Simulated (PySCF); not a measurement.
Cost against size for one kind of job: GIAO PBE0/pcSseg-1 NMR shielding, non-relativistic, gas phase (PySCF); work: shieldings, charges and field gradients. Hardware: Arm Neoverse N1, one thread, on a shared host. The host was shared with other jobs, so the times are rough.

| species (SMILES) | atoms | electrons | basis functions | SCF cycles | wall time |
| --- | --- | --- | --- | --- | --- |
| C#CSCC | 11 | 46 | 122 | 14 | 14 s |
| C=CSC=C | 11 | 46 | 122 | 14 | 15 s |
| C=C(Cl)O/C=C\C(=O)O | 14 | 76 | 185 | 15 | 44 s |
| COCP(C)C[SiH3] | 20 | 74 | 198 | 14 | 61 s |
| C#CCN/N=C(/C)CC | 21 | 68 | 213 | 14 | 69 s |
| C#C[Si@@H](O[SiH3])[SiH2]C#CC | 19 | 90 | 224 | 14 | 86 s |
| CCCPC(C)(C)C | 25 | 74 | 228 | 12 | ? |
| CS[Si@@H](CF)[C@@H](F)C[SiH3] | 21 | 98 | 234 | 14 | 96 s |
| C=CC[C@@H](C)[C@H](C)CN | 26 | 72 | 238 | 13 | 89 s |

**Question.** Estimate the withheld figures.

**Answer.** `CCCPC(C)(C)C`: 80 s.

**Question.** With all rows, how does the wall time grow with the number of basis functions N?

**Answer.** A straight line through log(time) against log(N) has slope 2.8 between N = 122 and 238, and the rows scatter about it by a factor of about 1.1 (standard error of the fit). This is a fit to these rows, whose iteration counts differ, not the method's formal scaling.
